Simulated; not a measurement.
The protactinium ion Pa3+, configuration [Rn] 5f0.5 7s1.5 (fractional occupations, a model configuration).

Calculated with a radial shooting solver on a logarithmic mesh with Libxc functionals: scalar-relativistic Kohn-Sham, LDA (Slater exchange, Perdew-Wang correlation), spin-unpolarised, spherical densities, finite nucleus; Fermi nuclear charge, rms radius 5.6995 fm.

Energy parts (hartree):
part                       energy
total                 -27175.3430
kinetic                31768.2659
electron-nucleus      -68533.2203
Hartree                10037.3932
exchange-correlation    -447.7819

Orbitals (lengths in bohr, moments of r in powers of bohr; <r^-3> diverges for s and p1/2; r(max) is where P^2 peaks; r(90%) holds 90 % of the orbital's charge):
orbital,occ.,eigenvalue (hartree),r(90%),<r^-3>,r(max)
1s,2,-4146.704,0.0257,-,0.008298
2s,2,-773.2317,0.0910,-,0.04917
2p,6,-645.7137,0.0886,45310,0.04185
3s,2,-195.4001,0.221,-,0.1391
3p,6,-159.8815,0.231,10940,0.1415
3d,10,-128.3775,0.217,1229,0.1155
4s,2,-50.29586,0.467,-,0.3098
4p,6,-38.67749,0.507,2860,0.3306
4d,10,-26.76517,0.539,292.0,0.3338
4f,14,-14.06612,0.562,64.80,0.2904
5s,2,-12.03553,0.962,-,0.6458
5p,6,-8.44863,1.09,672.0,0.7171
5d,10,-4.61908,1.31,55.69,0.8136
6s,2,-2.77778,2.08,-,1.365
6p,6,-1.85917,2.51,123.5,1.606
5f,0.5,-1.19184,2.15,5.803,1.076
7s,1.5,-0.89876,4.44,-,2.985

The highest occupied level is 7s at -24.457 eV. The electron density at the nucleus is 6.27e+06 e/bohr^3 (large components only). The density falls to 0.001 e/bohr^3 at r = 4.41 bohr.

Timing: the run behind this took 0.2 s of wall time on one thread (processor not recorded).
